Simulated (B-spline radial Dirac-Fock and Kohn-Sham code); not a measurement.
ΔSCF core binding energies without Breit or QED terms, calculated with a radial B-spline solver.

A sound run for the Fr⁴⁺ ion in the configuration [Xe] 4f14 5d10 6s2 6p3: The ground state converged in 10 iterations, with total energy -24304.35430 Ha, virial ratio 1.84038 and highest orbital energy -50.56 eV. ΔSCF binding energies: K (1s) 101780.0 eV, L3 (2p3/2) 15123.1 eV, M5 (3d5/2) 3050.6 eV.

A second run, with one unsound setting: The ground state converged in 10 iterations, with total energy -24304.18141 Ha, virial ratio 1.84038 and highest orbital energy -50.55 eV. ΔSCF binding energies: K (1s) 101780.1 eV, L3 (2p3/2) 15123.2 eV, M5 (3d5/2) 3050.8 eV.

```
iter   energy (Ha)        error
   1   -24300.65717605  2.78e+00
   2   -24303.97062666  1.56e-01
   3   -24304.15468070  5.43e-02
   4   -24304.17731811  2.05e-02
   5   -24304.18116888  4.41e-03
   6   -24304.18140115  7.39e-04
   7   -24304.18140541  3.18e-04
   8   -24304.18140642  3.49e-05
   9   -24304.18140644  1.65e-06
  10   -24304.18140644  1.64e-07
```

Question: Which fault fits the second run best?
A. overfilled shell
B. spline order too low
C. unbound anion
D. speed of light below Z

Answer: B. The input had order = 4: order is too low for an accurate radial basis.
